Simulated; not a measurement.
`C[CH](N)[SbH2]` + `CNC` → `C[N](C)[SbH2]` + `CCN`  (ligand exchange at the Sb–C bond)

Computed with an electronic-structure code on PBE0-D4/def2-TZVP structures; ΔE is electronic, products minus reactants. CBS: MP2 limit from def2 TZ/QZ plus the TZ coupled-cluster correction, frozen cores. def2 core potentials past Kr. For Sb outer-core shells are correlated without core-valence functions, which leaves a few kJ/mol of doubt a bond. One conformer a species, not always the lowest.

```csv
species,SCS-MP2/def2-QZVPP energy (Eh)
`C[CH](N)[SbH2]`,-375.28310
`CNC`,-134.92601
`C[N](C)[SbH2]`,-375.27130
`CCN`,-134.93884
```

Q: Work out ΔE.

A: ΔE = (-375.27130) + (-134.93884) − (-375.28310) − (-134.92601) = -0.00103 Eh = -2.7 kJ/mol. CCSD(T)/CBS gives 0.0 kJ/mol.

Largest T1 diagnostic among the species: 0.013.

In def2-TZVPP, CCSD(T) changes the Hartree–Fock value by +3.7 kJ/mol (the triples alone add +0.3 kJ/mol) and MP2 changes it by +3.9 kJ/mol.

Wall-clock times of runs on species here: CCSD(T)/def2-TZVPP single point (4 runs), 19 s to 4.4 min each. They ran on 2 to 4 threads of Arm Neoverse V1 or Arm Neoverse V2 (where recorded). Some shared hosts; development build.
